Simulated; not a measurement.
CH7BN2O can be A, `CNB(N)O`, or B, `COB(N)N`.

Gas-phase electronic energies from the program, PBE0-D4/def2-TZVP geometries. CBS: MP2 limit from def2 TZ/QZ plus the TZ coupled-cluster correction, frozen cores. DFT in def2-TZVPP. B3LYP here is the variant with VWN-RPA as its local correlation; programs differ in this. One conformer a species, not always the lowest.

A:

Z-matrix (Å, degrees):
```
C
N 1 1.437
H 1 1.099 2 113.5
H 1 1.093 2 110.8 3 -121.1
H 1 1.094 2 110.6 3 121.1
B 2 1.415 1 126.5 3 -82.4
H 2 1.005 1 115.7 3 89.6
O 6 1.385 2 116.2 1 179.4
N 6 1.423 2 121.8 1 -0.7
H 8 0.957 6 113.7 2 -175.6
H 9 1.003 6 122.9 2 2.0
H 9 1.003 6 123.5 2 -172.1
```

B:

```xyz
12

C     1.7912    0.0268    0.3029
O     0.7292   -0.7197   -0.2198
B    -0.5608   -0.2275   -0.1973
N    -0.8657    1.0453    0.3534
N    -1.5572   -1.0660   -0.7543
H     2.7084   -0.5509    0.1766
H     1.9166    0.9828   -0.2213
H     1.6614    0.2290    1.3737
H    -1.7949    1.4211    0.3786
H    -0.1759    1.6546    0.7503
H    -1.3217   -1.9612   -1.1401
H    -2.5306   -0.8343   -0.8028
```

Problem. Which is lower in electronic energy at CCSD(T)/CBS, and by how much? (Best estimate.)

Solution. The calculation gave: A, by 3.8 kcal/mol.

Problem. Give E(B) − E(A) in kcal/mol with MP2/def2-TZVPP, PBE0-D4, PBE-D4, CCSD(T)/def2-TZVPP, HF/def2-TZVPP, B3LYP, r2SCAN-D4. (An estimate is asked.)

Solution. The program gave: MP2/def2-TZVPP 4.3, PBE0-D4 3.9, PBE-D4 3.8, CCSD(T)/def2-TZVPP 3.7, HF/def2-TZVPP 2.3, B3LYP 3.0, r2SCAN-D4 3.2. None reverses the order clearly.

Largest T1 diagnostic: 0.010.

In def2-TZVPP, CCSD(T) changes the Hartree–Fock value by +1.4 kcal/mol (the triples alone add +0.1 kcal/mol) and MP2 changes it by +2.0 kcal/mol.

Wall-clock times of runs on species here (12 atoms): PBE-D4/def2-TZVPP single point (2 runs), 1.9 to 2.2 s each; PBE0-D4/def2-TZVPP single point (2 runs), 1.9 to 2.3 s each; r2SCAN-D4/def2-TZVPP single point (2 runs), 3.8 to 4 s each; PBE0-D4/def2-TZVP relaxation (2 runs), 20 to 42 s each; PBE0-D4/def2-TZVP vibrational analysis, 1.8 min; CCSD(T)/def2-TZVPP single point (2 runs), 2.3 min each. They ran on 4 threads of Arm Neoverse V1 or Arm Neoverse V2. The hosts were shared, so the times are rough. The program was a development build.
